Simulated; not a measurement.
Program: an electronic-structure code.

The input (input.yaml):

```yaml
crystal:
  periodic: [false, false, false]
  atoms:
    - { symbol: Sn, position_ang: [0.0, 0.0, 0.0] }
    - { symbol: O, position_ang: [0.0, 0.0, 2.31] }
    - { symbol: H, position_ang: [-0.9095, -0.2814, 2.6471] }
    - { symbol: H, position_ang: [1.6408, 0.0, -0.5794] }
    - { symbol: H, position_ang: [-0.8195, 1.4198, -0.5794] }
    - { symbol: H, position_ang: [-0.8195, -1.4198, -0.5794] }
    - { symbol: Cl, position_ang: [1.4144, -2.1479, 0.8545] }
    - { symbol: H, position_ang: [0.7344, -1.1152, 2.0705] }
basis:
  gaussian: { orbitals: def2-SVP }
hamiltonian:
  xc: { name: BHLYP }
  dispersion: d4
neb:
  order_check: false
  images: 9
  f_tol: 0.05
  max_iterations: 8
  final_atoms:
    - { symbol: Sn, position_ang: [0.0, 0.0, 0.0] }
    - { symbol: O, position_ang: [0.0, 0.0, 2.31] }
    - { symbol: H, position_ang: [-0.9095, -0.2814, 2.6471] }
    - { symbol: H, position_ang: [1.6408, 0.0, -0.5794] }
    - { symbol: H, position_ang: [-0.8195, 1.4198, -0.5794] }
    - { symbol: H, position_ang: [-0.8195, -1.4198, -0.5794] }
    - { symbol: Cl, position_ang: [1.4144, -2.1479, 0.8545] }
    - { symbol: H, position_ang: [0.7344, -1.1152, 2.0705] }
  initial_path:
    images:
      - { positions_ang: [[0.0, 0.0, 0.0], [0.0, 0.0, 2.31], [-0.9095, -0.2814, 2.6471], [1.6408, 0.0, -0.5794], [-0.8195, 1.4198, -0.5794], [-0.8195, -1.4198, -0.5794], [1.4144, -2.1479, 0.8545], [0.7344, -1.1152, 2.0705]] }
      - { positions_ang: [[0.0, 0.0, 0.0], [0.0, 0.0, 2.31], [-0.9095, -0.2814, 2.6471], [1.6408, 0.0, -0.5794], [-0.8195, 1.4198, -0.5794], [-0.8195, -1.4198, -0.5794], [1.4144, -2.1479, 0.8545], [0.7344, -1.1152, 2.0705]] }
      - { positions_ang: [[0.0, 0.0, 0.0], [0.0, 0.0, 2.31], [-0.9095, -0.2814, 2.6471], [1.6408, 0.0, -0.5794], [-0.8195, 1.4198, -0.5794], [-0.8195, -1.4198, -0.5794], [1.4144, -2.1479, 0.8545], [0.7344, -1.1152, 2.0705]] }
      - { positions_ang: [[0.0, 0.0, 0.0], [0.0, 0.0, 2.31], [-0.9095, -0.2814, 2.6471], [1.6408, 0.0, -0.5794], [-0.8195, 1.4198, -0.5794], [-0.8195, -1.4198, -0.5794], [1.4144, -2.1479, 0.8545], [0.7344, -1.1152, 2.0705]] }
      - { positions_ang: [[0.0, 0.0, 0.0], [0.0, 0.0, 2.31], [-0.9095, -0.2814, 2.6471], [1.6408, 0.0, -0.5794], [-0.8195, 1.4198, -0.5794], [-0.8195, -1.4198, -0.5794], [1.4144, -2.1479, 0.8545], [0.7344, -1.1152, 2.0705]] }
      - { positions_ang: [[0.0, 0.0, 0.0], [0.0, 0.0, 2.31], [-0.9095, -0.2814, 2.6471], [1.6408, 0.0, -0.5794], [-0.8195, 1.4198, -0.5794], [-0.8195, -1.4198, -0.5794], [1.4144, -2.1479, 0.8545], [0.7344, -1.1152, 2.0705]] }
      - { positions_ang: [[0.0, 0.0, 0.0], [0.0, 0.0, 2.31], [-0.9095, -0.2814, 2.6471], [1.6408, 0.0, -0.5794], [-0.8195, 1.4198, -0.5794], [-0.8195, -1.4198, -0.5794], [1.4144, -2.1479, 0.8545], [0.7344, -1.1152, 2.0705]] }
      - { positions_ang: [[0.0, 0.0, 0.0], [0.0, 0.0, 2.31], [-0.9095, -0.2814, 2.6471], [1.6408, 0.0, -0.5794], [-0.8195, 1.4198, -0.5794], [-0.8195, -1.4198, -0.5794], [1.4144, -2.1479, 0.8545], [0.7344, -1.1152, 2.0705]] }
      - { positions_ang: [[0.0, 0.0, 0.0], [0.0, 0.0, 2.31], [-0.9095, -0.2814, 2.6471], [1.6408, 0.0, -0.5794], [-0.8195, 1.4198, -0.5794], [-0.8195, -1.4198, -0.5794], [1.4144, -2.1479, 0.8545], [0.7344, -1.1152, 2.0705]] }
      - { positions_ang: [[0.0, 0.0, 0.0], [0.0, 0.0, 2.31], [-0.9095, -0.2814, 2.6471], [1.6408, 0.0, -0.5794], [-0.8195, 1.4198, -0.5794], [-0.8195, -1.4198, -0.5794], [1.4144, -2.1479, 0.8545], [0.7344, -1.1152, 2.0705]] }
      - { positions_ang: [[0.0, 0.0, 0.0], [0.0, 0.0, 2.31], [-0.9095, -0.2814, 2.6471], [1.6408, 0.0, -0.5794], [-0.8195, 1.4198, -0.5794], [-0.8195, -1.4198, -0.5794], [1.4144, -2.1479, 0.8545], [0.7344, -1.1152, 2.0705]] }
  spring: -5.0
```

Command:

```bash
$ dft run input.yaml --threads 1 --pin off --max-ram 2048MiB --backend cpu --events-out ev --progress --plain --runs-dir out
```

**Question.** Does this input run?

**Answer.** The program refused the input.

```
Error: 2 input errors — fix all and re-run
  1. invalid value for `neb.spring`: must be finite and > 0; got -5 eV/Å²
  2. invalid value for `neb.final_atoms`: is identical to crystal.atoms — the two endpoints must differ for a path to exist
```

Run time: the BHLYP-D4/def2-SVP path search behind this (8 atoms in its input) lasted 0.02 s of wall time on one thread of Intel Xeon 6975P-C (Granite Rapids). The host was shared, so the time is rough. The program was a development build.
